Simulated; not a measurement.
Reactions of C2H3OSb, SMILES `C#C[O][SbH2]`.

Program: an electronic-structure code. Geometries: PBE0-D4/def2-TZVP. ΔE: electronic, gas phase. CCSD(T)/CBS is the MP2 limit (def2-TZVPP, def2-QZVPP) plus CCSD(T) − MP2 in def2-TZVPP, frozen cores. This one scheme is used for every species, atoms too. DFT in def2-TZVPP. B3LYP here is the variant with VWN-RPA as its local correlation; programs differ in this. No spin–orbit coupling; open shells (•) take unrestricted orbitals. Spin–orbit coupling would lower the free atoms: a little for C, O. Elements past krypton have def2 core potentials. For Sb outer-core shells are correlated without core-valence functions, so the limit isn't a true one: a few kJ/mol of doubt a bond, and 10 to 20 or more in all where bonds break to atoms. One conformer a species, not always the lowest.

```
                                                                       reaction  ωB97X-V (kJ/mol)  B3LYP-D4 (kJ/mol)  CCSD(T)/CBS(def2) (kJ/mol)
                      `C#C[O][SbH2]` + `CC(=N)O` → `C/C(O)=[N]\[SbH2]` + `C#CO`                42                 43                          36
                               `C#C[O][SbH2]` + `NCN` → `C#CNCN` + `[OH][SbH2]`               -25                -23                         -28
          `C#C[O][SbH2]` + `[CH3][AlH][S]C` → `C[S][SbH2]` + `C#C[O][AlH][CH3]`               -68                -73                         -73
                                   `C#C[O][SbH2]` + H₂O → `[OH][SbH2]` + `C#CO`                24                 29                          28
`C#C[O][SbH2]` + `C[SiH]([SiH3])[SiH3]` → `C[SiH]([SiH3])[SbH2]` + `C#CO[SiH3]`              -101               -101                        -112
                                        `C#C[O][SbH2]` → 2 C• + 3 H• + O• + Sb•              2468               2471                        2453
                `C#C[O][SbH2]` + `CO[SiH](N)F` → `N[SiH](F)[O][SbH2]` + `C#COC`                -8                 -6                         -11
```

Largest T1 diagnostic: 0.015, for `C#C[O][SbH2]`.

Wall-clock times of runs on species here (3 to 14 atoms): PBE0-D4/def2-TZVPP single point (17 runs), 0.2 to 8 s each; B3LYP-D4/def2-TZVPP single point (17 runs), 0.25 to 14 s each; MP2/def2-QZVPP single point (14 runs), 4.6 to 54 s each; PBE0-D4/def2-TZVP relaxation (17 runs), 0.8 s to 2 min each; PBE0-D4/def2-TZVP vibrational analysis (15 runs), 0.8 s to 7.9 min each; CCSD(T)/def2-TZVPP single point (17 runs), 0.3 s to 10 min each. They ran on 2 to 4 threads of various AMD EPYC, Arm Neoverse and Intel Xeon processors (where recorded). Some hosts were shared with other jobs. The program was a development build.
